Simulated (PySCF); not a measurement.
Simulated absorption spectrum

C₆H₇NO₂.
Geometry (GFN2-xTB, Å), atoms numbered from 1 in this order:
```xyz
16
C6H7NO2 angstrom
N      2.6341   -0.1160   -1.7224
C      1.9425    0.3552   -0.9459
C      1.0511    0.9272    0.0562
C      0.6509   -0.1563    1.0600
C     -0.2470   -1.1541    0.3379
C     -1.4909   -0.4244   -0.1562
C     -1.2298    0.9216   -0.8029
O     -2.0617    1.4925   -1.4497
O     -0.0574    1.5453   -0.5891
H      1.5880    1.7502    0.5491
H      1.5515   -0.6364    1.4447
H      0.1147    0.3032    1.8932
H      0.2966   -1.5882   -0.5048
H     -0.5345   -1.9667    1.0063
H     -2.0533   -1.0260   -0.8718
H     -2.1625   -0.2181    0.6838
```

Method: PySCF 2.14.0, density-fitted response routines, TDDFT wB97X-D/def2-SVPD, vertical, gas phase, core orbitals frozen in the response.

Computed states:

| state | E (eV) | f |
| --- | --- | --- |
| S1 | 5.64 | 0.0006 |
| S2 | 7.59 | 0.0005 |
| S3 | 7.81 | 0.014 |
| S4 | 8.05 | 0.020 |
| S5 | 8.16 | 0.115 |
| S6 | 8.24 | 0.0058 |
| S7 | 8.35 | 0.014 |
| S8 | 8.39 | 0.0065 |

Broadening: Gaussians 0.5 eV wide at half height, area fixed by f = 4.319×10⁻⁹ ∫ε dν̃. The width is an assumption, not a result. The curve ends short of the highest state used, and states not computed would add to its high-energy end.

Question: Give the broadened spectrum and its maxima.

Answer: 
| λ (nm) | ε (L mol⁻¹ cm⁻¹) |
| --- | --- |
| 159.1 | 2776 |
| 161.3 | 1464 |
| 163.5 | 720 |
| 165.7 | 330 |
| 167.9 | 138 |
| 170.1 | 52 |
| 172.3 | 18 |
| 174.5 | 5 |
| 176.7 | 2 |
| 178.9 | 0 |
| 181.1 | 0 |
| 183.3 | 0 |
| 185.5 | 0 |
| 187.7 | 0 |
| 190.0 | 0 |
| 192.2 | 0 |
| 194.4 | 0 |
| 196.6 | 0 |
| 198.8 | 1 |
| 201.0 | 1 |
| 203.2 | 3 |
| 205.4 | 5 |
| 207.6 | 8 |
| 209.8 | 13 |
| 212.0 | 18 |
| 214.2 | 23 |
| 216.4 | 27 |
| 218.6 | 29 |
| 220.8 | 30 |
| 223.0 | 28 |
| 225.2 | 25 |
| 227.4 | 20 |
| 229.6 | 16 |
| 231.8 | 12 |
| 234.0 | 8 |
| 236.2 | 6 |
| 238.4 | 4 |
| 240.6 | 2 |
| 242.8 | 1 |
| 245.0 | 1 |
| 247.2 | 0 |
| 249.4 | 0 |
| 251.6 | 0 |
| 253.8 | 0 |

Maxima: 220 nm (5.64 eV), ε about 30, made up of S1 (100%) (ε in L mol⁻¹ cm⁻¹; maxima over ε = 5, shares over 10%). At its high-energy end, 7.79 eV, the curve is still rising (ε about 2700, from S3, S4 and S5).

Question: What would ε be at 5.64 eV, the highest of these maxima, with half the width (0.25 eV)?

Answer: About 59.3 L mol⁻¹ cm⁻¹ against 29.7, a factor of about 2.00; a lone state at its own centre would give exactly 2.

Question: Coming from long wavelengths, where does ε first pass 100 L mol⁻¹ cm⁻¹?

Answer: At about 169 nm (7.35 eV), 1.72 eV above S1.

Question: On this curve, what absorbance would a 10⁻³ mol/L sample give at 222 nm over a 1 cm path?

Answer: 222 nm is 5.585 eV, where ε is about 29 L mol⁻¹ cm⁻¹, so A = ε c l ≈ 0.029 (Beer–Lambert, with the gas-phase spectrum and the assumed width).

One conformer stands for the species.

The TDDFT wB97X-D/def2-SVPD run behind this (16 atoms in its input) needed 65 s of wall time on one thread of Arm Neoverse V1, with a peak memory of 1 GiB. The host was shared with other jobs, which can slow a run.
